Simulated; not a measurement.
The same group exchange along the group B, Ga, In.

Computed with an electronic-structure code on PBE0-D4/def2-TZVP structures; ΔE is electronic, products minus reactants. CCSD(T)/CBS adds triple-zeta CCSD(T) − MP2 to the extrapolated MP2 energy (def2 sets, frozen cores). This one scheme is used for every species. def2 core potentials past Kr. For Ga, In outer-core shells are correlated without core-valence functions, which leaves a few kJ/mol of doubt a bond. Scalar relativity is left out up to krypton. One conformer a species, not always the lowest.

| reaction | CCSD/CBS(def2) (kJ/mol) | CCSD(T)/CBS(def2) (kJ/mol) |
| --- | --- | --- |
| `FBS` + `C=COCCCC` → `CCB(F)S` + `C=COCC` | -44 | -43 |
| `[F][GaH][SH]` + `C=COCCCC` → `C[CH2][Ga]([F])[SH]` + `C=COCC` | -34 | -35 |
| `[F][InH][SH]` + `C=COCCCC` → `C[CH2][In]([F])[SH]` + `C=COCC` | -21 | -23 |

Largest T1 diagnostic: 0.016, for `[F][InH][SH]`.

Wall-clock times of runs on species here: PBE0-D4/def2-TZVP vibrational analysis (7 runs), 15 s to 6.2 min each. They ran on 2 to 4 threads of various AMD EPYC and Arm Neoverse processors (where recorded). Some shared hosts; development build.
